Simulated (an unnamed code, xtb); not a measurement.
## Isomers of C5H6S3 in order of energy

5 gas-phase structures of C5H6S3, from a drawn sample of its isomers (lower ones may exist). Each was relaxed with GFN2-xTB; where two conformers were screened, the lower at r2SCAN-D4/def2-SVP//GFN2-xTB is listed:

A. `CCC1=CSC(=S)S1`, a singlet
B. `CSc1csc(S)c1`, a singlet
C. `CSc1ccc(S)s1`, a singlet
D. `Cc1sc(S)cc1S`, a singlet
E. `S=C1CCSC(=S)C1`, a singlet

Question: Which do you expect lowest at r2SCAN-D4/def2-SVP//GFN2-xTB, and how would the others follow?

Answer: Calculated order at r2SCAN-D4/def2-SVP//GFN2-xTB: A (0.0), D (19.6), E (42.3), B (43.3), C (44.8) kJ/mol. Less than 1 kcal/mol parts E and B; B and C, so the order within those pairs means little.

Energies above the lowest of each column, in kJ/mol; the last columns are at r2SCAN-D4/def2-SVP geometries:

```json
{"structure": "A", "GFN2-xTB": "12.7", "HF/STO-3G": "0.0", "r2SCAN-D4/def2-SVP//GFN2-xTB": "0.0", "r2SCAN-D4/def2-SVP": "0.0", "CCSD(T)/def2-SVP + ΔMP2/def2-TZVPP": "0.4"}
{"structure": "D", "GFN2-xTB": "0.0", "HF/STO-3G": "14.0", "r2SCAN-D4/def2-SVP//GFN2-xTB": "19.6", "r2SCAN-D4/def2-SVP": "10.5", "CCSD(T)/def2-SVP + ΔMP2/def2-TZVPP": "0.0"}
{"structure": "E", "GFN2-xTB": "34.2", "HF/STO-3G": "112.1", "r2SCAN-D4/def2-SVP//GFN2-xTB": "42.3", "r2SCAN-D4/def2-SVP": "43.1", "CCSD(T)/def2-SVP + ΔMP2/def2-TZVPP": "46.6"}
{"structure": "B", "GFN2-xTB": "31.1", "HF/STO-3G": "16.5", "r2SCAN-D4/def2-SVP//GFN2-xTB": "43.3", "r2SCAN-D4/def2-SVP": "37.4", "CCSD(T)/def2-SVP + ΔMP2/def2-TZVPP": "17.4"}
{"structure": "C", "GFN2-xTB": "33.9", "HF/STO-3G": "13.2", "r2SCAN-D4/def2-SVP//GFN2-xTB": "44.8", "r2SCAN-D4/def2-SVP": "31.9", "CCSD(T)/def2-SVP + ΔMP2/def2-TZVPP": "17.1"}
```

CCSD(T)/def2-SVP + ΔMP2/def2-TZVPP has A and D within 1 kcal/mol of each other at the bottom, and every level picks one of them. CCSD(T)/def2-SVP + ΔMP2/def2-TZVPP orders those it was run on as D (0.0), A (0.4), C (17.1), B (17.4), E (46.6) kJ/mol. Less than 1 kcal/mol parts D and A; C and B, so the order within those pairs means little. Flexible structures stand in one conformer each, not always the lowest. The ΔMP2 step shifts differences by up to 26.3 kJ/mol, which makes them less sure. ΔMP2 is the change of the MP2 energy from the smaller to the larger basis.

Over these structures GFN2-xTB departs from r2SCAN-D4/def2-SVP//GFN2-xTB by 8.1 kJ/mol on average once a common shift is removed. The r2SCAN-D4/def2-SVP//GFN2-xTB energy: about 2.8 s on a shared host (unnamed code, xtb 6.7.1).

Hardware used for the timed runs behind this: 4 threads of Arm Neoverse V1. The machines were shared with other jobs. The unnamed code was a development build.
